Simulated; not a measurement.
Re II, configuration [Xe] 4f14 5d5 6s1 (the NIST ground configuration). Method: Dirac Kohn-Sham, OLYP, spin-unpolarised, spherical densities, finite nucleus; open shells fill j = l - 1/2 first; Fermi nuclear charge, rms radius 5.3698 fm; computed with a radial shooting solver on a logarithmic mesh with Libxc functionals.

Normalised radial functions P(r) = r R(r) (large component), r in bohr:

| r | 5p1/2 | 4f7/2 |
|---|---|---|
| 0.002013 | 0.0146 | 0.0000 |
| 0.00275 | 0.0211 | 0.0000 |
| 0.003787 | 0.0312 | 0.0000 |
| 0.005173 | 0.0460 | 0.0000 |
| 0.007067 | 0.0680 | 0.0000 |
| 0.009733 | 0.1005 | 0.0001 |
| 0.0133 | 0.1437 | 0.0002 |
| 0.01816 | 0.1962 | 0.0008 |
| 0.02502 | 0.2493 | 0.0024 |
| 0.03417 | 0.2751 | 0.0071 |
| 0.04669 | 0.2344 | 0.0199 |
| 0.0643 | 0.0825 | 0.0537 |
| 0.08784 | -0.1600 | 0.1294 |
| 0.121 | -0.3701 | 0.2863 |
| 0.1653 | -0.3138 | 0.5447 |
| 0.2258 | 0.0871 | 0.8868 |
| 0.3109 | 0.5277 | 1.2100 |
| 0.4247 | 0.4460 | 1.3323 |
| 0.5803 | -0.2227 | 1.1862 |
| 0.7991 | -0.9264 | 0.8447 |
| 1.092 | -1.0747 | 0.4864 |
| 1.491 | -0.7291 | 0.2188 |
| 2.054 | -0.3007 | 0.0710 |
| 2.806 | -0.0757 | 0.0164 |
| 3.864 | -0.0095 | 0.0022 |
| 5.279 | -0.0006 | 0.0002 |
| 7.212 | 0.0000 | 0.0000 |
| 9.932 | 0.0000 | 0.0000 |
| 13.57 | 0.0000 | 0.0000 |

5p1/2: eigenvalue -62.464 eV, 3 radial nodes at r = 0.0721, 0.214, 0.531 bohr, <r> = 1.14 bohr, 90 % of the charge inside 1.66 bohr. 4f7/2: eigenvalue -48.932 eV, 0 radial nodes, <r> = 0.584 bohr, 90 % of the charge inside 0.960 bohr.

Timing: the calculation behind this took 0.24 s of wall time on one thread (processor not recorded).
